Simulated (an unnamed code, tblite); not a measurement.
Spin states of OsCp(CO)2(CN) (C8H5NO2Os), formally d⁶, each relaxed with PBE-D4/def2-SVP in the unnamed code. Electronic energies in the gas phase.

In the def2 sets Os takes a core potential; there is no spin–orbit coupling. The xTB rows come from tblite. B3LYP takes the VWN-RPA correlation. HSE06 is defined as in plane-wave codes, on full-range PBE exchange. Correlated methods freeze 11 core orbitals; core or outer-core shells of Os are correlated, in sets that lack core-valence functions. Single mean-field runs in def2-TZVP are fitted with def2-universal-jkfit.

Singlet geometry:

Cartesian coordinates in Å:
```
Os -0.461 -0.405 -0.260
C 1.486 -0.107 0.952
C 0.524 0.843 1.434
C 0.186 1.735 0.368
C 0.949 1.338 -0.797
C 1.748 0.207 -0.435
H 1.955 -0.905 1.538
H 0.086 0.853 2.439
H -0.512 2.577 0.429
H 0.940 1.836 -1.774
H 2.455 -0.317 -1.090
C -0.314 -2.146 -0.969
O -0.170 -3.213 -1.410
C -1.902 -0.037 -1.422
O -2.768 0.237 -2.148
C -1.755 -1.083 1.126
N -2.448 -1.414 2.021
```

Triplet geometry:

Cartesian coordinates in Å:
```
Os 0.500 0.455 -0.250
C -0.564 -1.603 -0.683
C -1.589 -0.600 -0.604
C -1.659 -0.150 0.758
C -0.666 -0.853 1.511
C 0.042 -1.715 0.619
H -0.265 -2.153 -1.584
H -2.229 -0.265 -1.429
H -2.345 0.613 1.146
H -0.436 -0.700 2.572
H 0.856 -2.398 0.889
C 2.362 0.388 -0.424
O 3.517 0.288 -0.535
C 0.752 1.848 1.225
O 1.181 2.926 1.405
C 0.353 1.622 -1.824
N 0.191 2.295 -2.791
```

Only these spin states were relaxed. A quintet, which d6 allows, wasn't run and may lie lower.

```csv
level,triplet − singlet (kcal/mol),lowest of these
GFN1-xTB,56.5,singlet
GFN2-xTB,49.7,singlet
PBE-D4/def2-TZVP,60.7,singlet
revPBE-D4/def2-TZVP,59.6,singlet
r2SCAN-D4/def2-TZVP,60.0,singlet
B3LYP-D4/def2-TZVP,60.5,singlet
PBE0-D4/def2-TZVP,64.4,singlet
HSE06-D4/def2-TZVP,64.3,singlet
RPA@PBE/def2-TZVP,66.2,singlet
```

```json
{"state": "singlet", "donor atoms": "8", "mean metal–ligand distance (Å)": "2.169", "range (Å)": "1.89–2.32", "Mulliken spin on the metal (PBE0)": "0"}
{"state": "triplet", "donor atoms": "8", "mean metal–ligand distance (Å)": "2.241", "range (Å)": "1.87–2.48", "Mulliken spin on the metal (PBE0)": "1.06"}
```

⟨S²⟩ at PBE0-D4/def2-TZVP: singlet 0.00 (pure 0.00), triplet 2.02 (pure 2.00).

Change of the triplet − singlet gap on mixing in exact exchange, in kcal/mol: PBE to PBE0 (25 % exact exchange) 3.7.

The xTB methods have no spin-polarisation term.

Timing (inputs of 17 atoms): wall time on AMD EPYC 7R13. For example: PBE-D4/def2-TZVP single point in the unnamed code (2 runs), 2.2 to 2.9 s each on one NVIDIA H100 GPU, with 2 threads; PBE0-D4/def2-TZVP single point in the unnamed code (2 runs), 2.7 to 3.5 s each on one NVIDIA H100 GPU, with 2 threads; PBE-D4/def2-SVP relaxation in the unnamed code (2 runs), 8.1 to 25 s each on one NVIDIA H100 GPU, with 2 threads. The hosts and some GPUs were shared with other jobs. The unnamed code was a development build.
